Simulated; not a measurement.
Reactions of C$_{2}$H$_{5}$ClF$_{2}$Si (`C[SiH](F)C(F)Cl`).

Calculated with an electronic-structure code (gas phase, PBE0-D4/def2-TZVP geometries, no zero-point term in ΔE). CCSD(T)/CBS adds triple-zeta CCSD(T) − MP2 to the extrapolated MP2 energy (def2 sets, frozen cores). This one scheme is used for every species. Functionals use def2-TZVPP. For Ge outer-core shells are correlated without core-valence functions, which leaves a few kJ/mol of doubt a bond. Scalar relativity is left out up to krypton. One conformer a species, not always the lowest.

```json
{"reaction": "`C[Si@H](F)[C@@H](F)Cl` + H₂ → `C[SiH2]F` + `FCCl`", "CCSD(T)/CBS(def2) (kJ/mol)": "-32"}
{"reaction": "`C[Si@H](F)[C@@H](F)Cl` + `BC` → `BCC(F)Cl` + `C[SiH2]F`", "CCSD(T)/CBS(def2) (kJ/mol)": "?"}
{"reaction": "`C[Si@H](F)[C@@H](F)Cl` + H₂S → `C[SiH](F)S` + `FCCl`", "CCSD(T)/CBS(def2) (kJ/mol)": "?"}
{"reaction": "`C[Si@H](F)[C@@H](F)Cl` + `[OH][Ge][F]` → `C[O][Ge][F]` + `F[SiH2]C(F)Cl`", "CCSD(T)/CBS(def2) (kJ/mol)": "113"}
{"reaction": "`C[Si@H](F)[C@@H](F)Cl` + `N[SiH3]` → `C[SiH](F)N[SiH3]` + `FCCl`", "CCSD(T)/CBS(def2) (kJ/mol)": "-97"}
{"reaction": "`C[Si@H](F)[C@@H](F)Cl` + `N[SiH](O)O` → `C[SiH](F)N[SiH](O)O` + `FCCl`", "CCSD(T)/CBS(def2) (kJ/mol)": "-96"}
{"reaction": "`C[Si@H](F)[C@@H](F)Cl` + H–F → `FC(F)Cl` + `C[SiH2]F`", "CCSD(T)/CBS(def2) (kJ/mol)": "42"}
```

Fill in the missing values. (Estimate.)

Computed: `C[Si@H](F)[C@@H](F)Cl` + `BC` → `BCC(F)Cl` + `C[SiH2]F`: +7.8 kJ/mol; `C[Si@H](F)[C@@H](F)Cl` + H₂S → `C[SiH](F)S` + `FCCl`: -81.2 kJ/mol.

Largest T1 diagnostic: 0.015, for `C[O][Ge][F]`.

Wall times of runs on species here (2 to 15 atoms): PBE0-D4/def2-TZVPP single point (17 runs), 0.05 to 3.1 s each on 2 to 4 threads, plus one NVIDIA H100 GPU for one of the runs; PBE0-D4/def2-TZVP vibrational analysis (13 runs), 0.15 s to 1.7 min each on 2 to 4 threads. They ran on various AMD EPYC, Arm Neoverse and Intel Xeon processors (where recorded). Some hosts and some GPUs were shared, so the times are rough. The program was a development build.
